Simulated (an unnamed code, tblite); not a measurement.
Spin states of RuCp(CO)2 (C7H5O2Ru), formally d⁷, each relaxed with PBE-D4/def2-SVP in the unnamed code. Electronic energies in the gas phase.

In the def2 sets Ru takes a core potential; there is no spin–orbit coupling. The xTB rows come from tblite. HSE06 is defined as in plane-wave codes, on full-range PBE exchange. Correlated methods freeze 9 core orbitals; core or outer-core shells of Ru are correlated, in sets that lack core-valence functions.

Doublet geometry (Cs within 0.1 Å):

| atom | x (Å) | y (Å) | z (Å) |
| --- | --- | --- | --- |
| Ru1 | 0.725 | 0.389 | -0.345 |
| C2 | -1.488 | 0.741 | 0.049 |
| C3 | -0.812 | 0.903 | 1.302 |
| C4 | -0.163 | -0.333 | 1.622 |
| C5 | -0.475 | -1.285 | 0.579 |
| C6 | -1.292 | -0.623 | -0.391 |
| H7 | -2.086 | 1.502 | -0.465 |
| H8 | -0.768 | 1.826 | 1.895 |
| H9 | 0.430 | -0.537 | 2.521 |
| H10 | -0.155 | -2.333 | 0.545 |
| H11 | -1.709 | -1.074 | -1.300 |
| C12 | 0.910 | 0.895 | -2.132 |
| O13 | 0.968 | 1.163 | -3.267 |
| C14 | 2.438 | -0.351 | -0.320 |
| O15 | 3.477 | -0.883 | -0.292 |

Quartet geometry (Cs within 0.1 Å):

```csv
atom,x (Å),y (Å),z (Å)
Ru1,-0.204,-0.224,-0.953
C2,-0.695,1.059,1.132
C3,0.658,1.353,0.753
C4,1.441,0.157,0.883
C5,0.555,-0.899,1.234
C6,-0.774,-0.338,1.388
H7,-1.530,1.769,1.150
H8,1.042,2.342,0.469
H9,2.514,0.063,0.680
H10,0.833,-1.946,1.406
H11,-1.671,-0.889,1.696
C12,-1.850,0.102,-1.870
O13,-2.724,0.159,-2.647
C14,0.964,-1.095,-2.193
O15,1.442,-1.614,-3.127
```

Run but left out: HF/STO-3G (doublet: ⟨S²⟩ 1.09, where a pure state has 0.75).

Only these spin states were relaxed.

Second-order perturbation terms are unreliable where d shells bring near-degenerate states, and here MP2/def2-TZVP lies more than 0.4 eV from the median of the functionals without such a term.

```tsv
level	quartet − doublet (kJ/mol)	lowest of these
GFN1-xTB	210.5	doublet
GFN2-xTB	236.0	doublet
HF/def2-TZVP	146.7	doublet
PBE-D4/def2-TZVP	231.9	doublet
r2SCAN-D4/def2-TZVP	227.6	doublet
PBE0-D4/def2-TZVP	234.1	doublet
HSE06-D4/def2-TZVP	233.8	doublet
ωB97M-V/def2-TZVP	243.3	doublet
MP2/def2-TZVP	333.2	doublet
```

```json
{"state": "doublet", "donor atoms": "7", "mean metal–ligand distance (Å)": "2.158", "range (Å)": "1.87–2.31", "Mulliken spin on the metal (PBE0)": "0.82"}
{"state": "quartet", "donor atoms": "7", "mean metal–ligand distance (Å)": "2.303", "range (Å)": "1.91–2.50", "Mulliken spin on the metal (PBE0)": "2.13"}
```

⟨S²⟩ at PBE0-D4/def2-TZVP: doublet 0.76 (pure 0.75), quartet 3.76 (pure 3.75).

Change of the quartet − doublet gap on mixing in exact exchange, in kJ/mol: PBE to PBE0 (25 % exact exchange) 2.2.

The xTB methods have no spin-polarisation term.

Time and hardware: 18 timed runs behind this (inputs of 15 atoms), on Arm Neoverse V2. Of these: PBE-D4/def2-TZVP single point in the unnamed code (2 runs), 13 s each on 4 threads; r2SCAN-D4/def2-TZVP single point in the unnamed code (2 runs), 28 to 32 s each on 4 threads; PBE0-D4/def2-TZVP single point in the unnamed code (2 runs), 36 to 37 s each on 4 threads; PBE-D4/def2-SVP relaxation in the unnamed code (2 runs), 40 to 42 s each on 4 threads; wB97M-V/def2-TZVP single point in the unnamed code (2 runs), 74 s to 3.7 min each on 4 threads. Each time covers all that its run computed. The hosts were shared with other jobs. The unnamed code was a development build.
